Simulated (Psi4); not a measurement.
C₂H₄N (SMILES C1C[N-]1), charge -1, singlet, geometry from GFN2-xTB (a gas-phase anion, which may not be bound at this level); CCSD(T)/6-31G* (Psi4 1.11).

Psi4 was given this input:
```
memory 2 GB

molecule {
-1 1
C     0.00053708   -0.29763305    0.73739135
N     0.02207973    0.89812000   -0.00210434
C    -0.01524667   -0.30069722   -0.73598944
H    -0.91663414   -0.64909318    1.27941084
H    -0.94380325   -0.65436763   -1.25676992
H     0.91065294   -0.69406156    1.25992935
H     0.88348383   -0.69933602   -1.27625141
}

set {
  basis 6-31g*
}

energy('ccsd(t)')
print_variables()
```

Predict the main parts of the log of this Psi4 run.


```
   => Loading Basis Set <=

    Name: 6-31G*
    Role: ORBITAL
    Keyword: BASIS

         ---------------------------------------------------------
                                   SCF
               by Justin Turney, Rob Parrish, Andy Simmonett
                          and Daniel G. A. Smith
                              RHF Reference
         ---------------------------------------------------------

  ==> Geometry <==

    Molecular point group: c2v
    Full point group: C2v

    Geometry (in Angstrom), charge = -1, multiplicity = 1:

       Center              X                  Y                   Z               Mass
    ------------   -----------------  -----------------  -----------------  -----------------
         C           -0.000000000000     0.736734258102    -0.362997820219    12.000000000000
         N            0.000000000000    -0.000000000000     0.834652360524    14.003074004430
         C            0.000000000000    -0.736734258102    -0.362997820219    12.000000000000
         H            0.913972066974     1.268165883058    -0.738161633212     1.007825032230
         H            0.913972066974    -1.268165883058    -0.738161633212     1.007825032230
         H           -0.913972066974     1.268165883058    -0.738161633212     1.007825032230
         H           -0.913972066974    -1.268165883058    -0.738161633212     1.007825032230

  Running in c2v symmetry.

  Rotational constants: A =      0.91213  B =      0.73687  C =      0.48687 [cm^-1]
  Rotational constants: A =  27344.84112  B =  22090.65708  C =  14596.14510 [MHz]
  Nuclear repulsion =   69.561346142397568

  Charge       = -1
  Multiplicity = 1
  Electrons    = 24
  Nalpha       = 12
  Nbeta        = 12

  ==> Algorithm <==

  SCF Algorithm Type is PK.
  DIIS enabled.
  MOM disabled.
  Fractional occupation disabled.
  Guess Type is SAD.
  Energy threshold   = 1.00e-08
  Density threshold  = 1.00e-08
  Integral threshold = 1.00e-12

  ==> Primary Basis <==

  Basis Set: 6-31G*
    Blend: 6-31G*
    Number of shells: 26
    Number of basis functions: 53
    Number of Cartesian functions: 53
    Spherical Harmonics?: false
    Max angular momentum: 2

  ==> Integral Setup <==

  Using in-core PK algorithm.
   Calculation information:
      Number of atoms:                   7
      Number of AO shells:              26
      Number of primitives:             61
      Number of atomic orbitals:        53
      Number of basis functions:        53

[...]
  @RHF Final Energy:  -132.37093430038965
    Total Energy =                       -132.3709343003896493
[...]
              5   9        -0.0075859496

    Largest TIjAb Amplitudes:
      5   5  29  29        -0.0416389996
      8   8  21  21        -0.0352183351
      8   8  24  24        -0.0302030492
     11  11  29  29        -0.0283285989
      6   6  15  15        -0.0257944576
      5   5   5   5        -0.0240118061
     11  11  30  30        -0.0219109594
      8  11  21  29        -0.0210291085
     11   8  29  21        -0.0210291085
      7   7  21  21        -0.0209439541

    SCF energy       (wfn)                    = -132.370934300389649
    Reference energy (file100)                = -132.370934300391355

    Opposite-spin MP2 correlation energy      =   -0.330884535511636
    Same-spin MP2 correlation energy          =   -0.112940005533241
    Singles MP2 correlation energy            =   -0.000000000000000
    MP2 correlation energy                    =   -0.443824541044877
      * MP2 total energy                      = -132.814758841436230

    Opposite-spin CCSD correlation energy     =   -0.366837877855707
    Same-spin CCSD correlation energy         =   -0.101313181854438
    Singles CCSD correlation energy           =    0.000000000000000
    CCSD correlation energy                   =   -0.468151059710146
      * CCSD total energy                     = -132.839085360101507

            **************************
            *                        *
            *        CCTRIPLES       *
            *                        *
            **************************

    Wave function   =    CCSD_T
    Reference wfn   =      RHF

    Nuclear Rep. energy (wfn)                =   69.561346142397568
    SCF energy          (wfn)                = -132.370934300389649
    Reference energy    (file100)            = -132.370934300391355
    CCSD energy         (file100)            =   -0.468151059710146
    Total CCSD energy   (file100)            = -132.839085360101507

    Number of ijk index combinations:              364
    Approx. words needed per explicit thread:           13500
    Number of threads for explicit ijk threading:    1

    MKL num_threads set to 1 for explicit threading.

    (T) energy                                =   -0.015526665209997
      * CCSD(T) total energy                  = -132.854612025311496

  Variable Map:
  ----------------------------------------------------------------------------
[...]
  Array Variable Map:
  ----------------------------------------------------------------------------
[...]
[...]
```
